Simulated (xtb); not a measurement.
C₆H₁₅In, triplet, at a GFN2-xTB geometry (such geometries of metal compounds can be far from the true shape) (a higher spin typed on purpose: for a closed-shell molecule this is an excited state).

xtb was given this input:
```
$ xtb mol.xyz --gfn 2 --uhf 2 --hess --json

# file mol.xyz
22

In    -0.23398741    -0.36152694    -0.55690864
C      2.16381966     0.40889531    -0.09475373
C      2.51571723     1.70987648    -0.74761026
H      2.64110285    -0.45326256    -0.55793624
H      2.28567277     0.40099473     0.98308425
H      1.99831936     2.53973899    -0.26927802
H      2.25803581     1.69830154    -1.80830774
H      3.59211231     1.90687548    -0.67461138
C     -0.49591561    -2.45485353     0.67538283
C     -0.97858066    -2.08439410     2.05953176
H      0.49850946    -2.90378075     0.70372527
H     -1.18637427    -3.13331750     0.17328037
H     -1.97782826    -1.64700889     2.01874353
H     -0.30685733    -1.35785533     2.52126457
H     -1.02572651    -2.95958466     2.71632037
C     -0.66583161     1.62724689     1.02650925
C     -1.21381092     2.71681817     0.15505427
H      0.22334432     1.90576306     1.57847157
H     -1.41138158     1.16033134     1.66486430
H     -2.08016909     2.36680371    -0.41100790
H     -0.45981656     3.07228126    -0.54863506
H     -1.53594834     3.57700467     0.75386113
```

Task: What does this run give for the zero-point energy, harmonic frequencies (imaginary ones negative), dipole moment, total energy, partial charges in atom order?

Result: 
The zero-point energy comes out as 115.0 kcal/mol. The harmonic frequencies (imaginary ones negative) is 22, 34, 48, 60, 70, 107, 118, 124, 137, 163, 177, 190, 194, 254, 289, 471, 475, 494, 800, 850, 856, 865, 882, 910, 1010, 1049, 1070, 1080, 1085, 1111, 1197, 1198, 1214, 1386, 1388, 1396, 1427, 1433, 1447, 1474, 1477, 1481, 1483, 1490, 1495, 2897, 2899, 2913, 2936, 2948, 2954, 2960, 2966, 2973, 2973, 2980, 2982, 3005, 3013, 3029 cm⁻¹ and the dipole moment comes out as 1.33 D. The total energy comes out as -21.5609 Eh and the partial charges in atom order comes out as In1 0.17, C2 -0.12, C3 -0.09, H4 0.03, H5 0.03, H6 0.05, H7 0.04, H8 0.04, C9 -0.15, C10 -0.09, H11 0.02, H12 0.02, H13 0.03, H14 0.03, H15 0.03, C16 -0.13, C17 -0.09, H18 0.03, H19 0.03, H20 0.04, H21 0.05, H22 0.04.
